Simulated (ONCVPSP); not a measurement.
# Building the ONCV potential for U (LDA (Perdew-Wang 92), scalar-relativistic).

```
Element                 : U (Z = 92)
Generator               : ONCVPSP 4.0.1
Type                    : optimised norm-conserving Vanderbilt (ONCV)
Functional              : LDA (Perdew-Wang 92)
Relativity              : scalar-relativistic
Frozen core             : [Xe] 4f14 5d10
Valence charge          : 14
Reference configuration : 5f3 6s2 6p6 6d1 7s1 (charge +1)
Partial waves           : 6s+7s: rc 1.95 bohr, ncon 5, nbas 10, qcut 7.5 1/bohr, 2 projectors; 6p: rc 2.50 bohr, ncon 4, nbas 8, qcut 4.8 1/bohr, 1 projector; 6d: rc 4.00 bohr, ncon 5, nbas 10, qcut 3.4 1/bohr, 1 projector; 5f: rc 1.90 bohr, ncon 4, nbas 9, qcut 9.1 1/bohr, 2 projectors, debl 0.6 Ha
Local potential         : polynomial inside 1.20 bohr (lpopt 5, dvloc0 4 Ha)
Core correction         : Teter function, fcfact 5.75, rcfact 1.3
```

All-electron outer shells of the reference configuration (LDA (PZ), scalar-relativistic, ld1.x):

```csv
shell,level (eV),outermost node (bohr),outermost maximum (bohr)
5d,-105.13,0.43,0.80
6s,-54.23,0.78,1.35
6p,-29.50,0.89,1.61
5f,-9.59,0.44,1.07
7s,-9.57,1.74,3.33
6d,-8.10,1.07,2.35
7p,-5.49,2.18,4.39
```

(1) Is a potential produced?

## Answers

(1) No. ONCVPSP 4.0.1 stopped with "ERROR pspot: first pseudo wave function has node, program will stop": the optimised pseudo-wave of the first projector has a node, so the radial equation cannot be inverted for a potential. It happened in the s channel.

Time and hardware: the ONCVPSP run behind this lasted 0.28 s of wall time on one thread (processor not recorded).
